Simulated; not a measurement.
Ac IV, configuration [Rn]. Calculated with a radial shooting solver on a logarithmic mesh with Libxc functionals: Dirac Kohn-Sham, PBE, spin-unpolarised, spherical densities, finite nucleus; Fermi nuclear charge, rms radius 5.6697 fm.

Spin-orbit splittings of the eigenvalues, e(l+1/2) - e(l-1/2), with zeta = 2 splitting/(2l+1) and mean radii in bohr:

| shell | occ. | splitting (eV) | zeta (eV) | <r> j=l-1/2 | <r> j=l+1/2 |
|---|---|---|---|---|---|
| 2p | 6 | 3249 | 2166 | 0.04833 | 0.05815 |
| 3p | 6 | 741.9 | 494.6 | 0.1455 | 0.1632 |
| 3d | 10 | 153.1 | 61.24 | 0.1410 | 0.1463 |
| 4p | 6 | 190.0 | 126.7 | 0.3365 | 0.3724 |
| 4d | 10 | 35.24 | 14.10 | 0.3710 | 0.3819 |
| 4f | 14 | 8.876 | 2.536 | 0.3761 | 0.3816 |
| 5p | 6 | 42.63 | 28.42 | 0.7479 | 0.8278 |
| 5d | 10 | ? | ? | 0.9442 | 0.9737 |
| 6p | 6 | 7.036 | 4.690 | 1.778 | 1.984 |

Estimate the 5d splitting.

Answer. 6.180 eV (zeta = 2.472 eV).

Time and hardware: the run behind this took 0.23 s of wall time on one thread (processor not recorded).
